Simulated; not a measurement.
The cluster Nb₃C₃. The state is a doublet with charge 0. Geometry PBE0-D4/def2-SVP, basis def2-TZVP.

Cartesian coordinates in Å:
```
Nb 0.1347 -0.7548 1.2805
Nb 0.3827 -0.6834 -1.1985
Nb -1.9875 -0.0417 0.0668
C 1.4813 0.7613 1.3969
C -1.2830 0.1114 -1.6633
C 1.2717 0.6072 0.1176
```

```tsv
run	HOMO (eV)	LUMO (eV)
A	-4.09	-3.83
B	-6.81	-0.85
C	-3.99	-3.54
D	-4.10	-3.37
E	-4.23	-3.37
F	-4.94	-2.72
```

In the def2 sets Nb takes a core potential; there is no spin–orbit coupling. No other spin state of charge 0 was run. Another isomer (doublet) lies 0.44 eV lower at PBE0-D4/def2-TZVP; other spin states weren't run for this one.

HOMO and LUMO are taken over both spins.

Question: The runs used B97M-V, LDA (SPW92), PBE, PBE0, r2SCAN, ωB97X-V. Estimate which is which.

Answer: A LDA (SPW92) (0 % exact exchange); B ωB97X-V (range-separated); C PBE (0 % exact exchange); D B97M-V (0 % exact exchange); E r2SCAN (0 % exact exchange); F PBE0 (25 % exact exchange). Exact exchange lowers occupied and raises empty levels; among semilocal functionals meta-GGAs tend to open the gap a little, and such runs are hard to tell apart. The gap grows from 0.26 eV (LDA (SPW92)) to 5.96 eV (ωB97X-V). At r2SCAN-D4/def2-TZVP, PBE0-D4/def2-TZVP the charge 0 doublet is spin-contaminated (final ⟨S²⟩ up to 0.91, 0.75 for a pure state).

Run times: 6 timed runs behind this (inputs of 6 atoms) took 4 to 95 s of wall time each (median 29 s), on 4 threads of Arm Neoverse V2. Of these: PBE0-D4/def2-TZVP single point, 28 s; B97M-V/def2-TZVP single point, 30 s; r2SCAN-D4/def2-TZVP single point, 44 s; wB97X-V/def2-TZVP single point, 95 s. Each time covers all that its run computed. The hosts were shared, and the program was a development build.
